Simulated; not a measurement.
Results of a calculation; reference values are marked as such.
All-electron atom: Ac4+ in [Xe] 4f14 5d10 6s1.75 6p5.25 (fractional occupations, a model configuration).

Level of theory: scalar-relativistic Kohn-Sham, BP86, spin-polarised, spherical densities, finite nucleus; open shells are filled with parallel spins first (spin-orbit coupling, left out, can overturn this in heavy ions); Fermi nuclear charge, rms radius 5.6697 fm (a radial shooting solver on a logarithmic mesh with Libxc functionals).

Energy parts (hartree):
| part | energy |
|---|---|
| total | -25690.9137 |
| kinetic | 29790.2293 |
| electron-nucleus | -64556.9173 |
| Hartree | 9521.9368 |
| exchange-correlation | -446.1625 |

Orbitals (lengths in bohr, moments of r in powers of bohr; <r^-3> diverges for s and p1/2; r(max) is where P^2 peaks; r(90%) holds 90 % of the orbital's charge):
| orbital | occ. | eigenvalue (hartree) | <r^4> | r(90%) | <r^-3> | r(max) |
|---|---|---|---|---|---|---|
| 1s up | 1 | -3933.544 | 2.333e-07 | 0.0264 | - | 0.008618 |
| 1s down | 1 | -3933.543 | 2.333e-07 | 0.0264 | - | 0.008618 |
| 2s up | 1 | -727.3287 | 0.00003247 | 0.0939 | - | 0.05080 |
| 2s down | 1 | -727.3279 | 0.00003247 | 0.0939 | - | 0.05080 |
| 2p up | 3 | -611.3928 | 0.00002863 | 0.0909 | 41320 | 0.04302 |
| 2p down | 3 | -611.3917 | 0.00002863 | 0.0909 | 41320 | 0.04302 |
| 3s up | 1 | -182.3836 | 0.001149 | 0.228 | - | 0.1435 |
| 3s down | 1 | -182.3826 | 0.001149 | 0.228 | - | 0.1435 |
| 3p up | 3 | -149.8943 | 0.001339 | 0.237 | 9892 | 0.1455 |
| 3p down | 3 | -149.8932 | 0.001339 | 0.237 | 9892 | 0.1455 |
| 3d up | 5 | -120.1555 | 0.001031 | 0.223 | 1131 | 0.1188 |
| 3d down | 5 | -120.1545 | 0.001031 | 0.223 | 1131 | 0.1188 |
| 4s up | 1 | -46.30916 | 0.02372 | 0.483 | - | 0.3204 |
| 4s down | 1 | -46.30752 | 0.02372 | 0.483 | - | 0.3204 |
| 4p up | 3 | -35.67604 | 0.03251 | 0.524 | 2551 | 0.3408 |
| 4p down | 3 | -35.67428 | 0.03251 | 0.524 | 2551 | 0.3408 |
| 4d up | 5 | -24.45210 | 0.04155 | 0.559 | 263.8 | 0.3445 |
| 4d down | 5 | -24.45015 | 0.04154 | 0.559 | 263.8 | 0.3445 |
| 4f up | 7 | -12.37973 | 0.05177 | 0.590 | 57.70 | 0.3020 |
| 4f down | 7 | -12.37768 | 0.05176 | 0.590 | 57.71 | 0.3020 |
| 5s up | 1 | -10.96211 | 0.4563 | 1.01 | - | 0.6738 |
| 5s down | 1 | -10.95801 | 0.4560 | 1.01 | - | 0.6739 |
| 5p up | 3 | -7.74927 | 0.7548 | 1.15 | 572.4 | 0.7481 |
| 5p down | 3 | -7.74492 | 0.7529 | 1.14 | 572.6 | 0.7482 |
| 5d up | 5 | -4.25076 | 1.655 | 1.40 | 46.80 | 0.8560 |
| 5d down | 5 | -4.24322 | 1.641 | 1.40 | 46.94 | 0.8557 |
| 6s up | 1 | -2.75283 | 10.47 | 2.21 | - | 1.451 |
| 6s down | 0.75 | -2.72579 | 10.47 | 2.21 | - | 1.448 |
| 6p up | 3 | -1.95512 | 21.23 | 2.64 | 101.4 | 1.710 |
| 6p down | 2.25 | -1.92688 | 21.50 | 2.65 | 101.2 | 1.709 |

The highest occupied level is 6p down at -52.433 eV. Spin moment in Bohr magnetons: 1. The density falls to 0.001 e/bohr^3 at r = 3.53 bohr. The electron density at the nucleus is 5.312e+06 e/bohr^3 (large components only).

The run behind this needed 0.32 s (wall time) on one thread (processor not recorded).
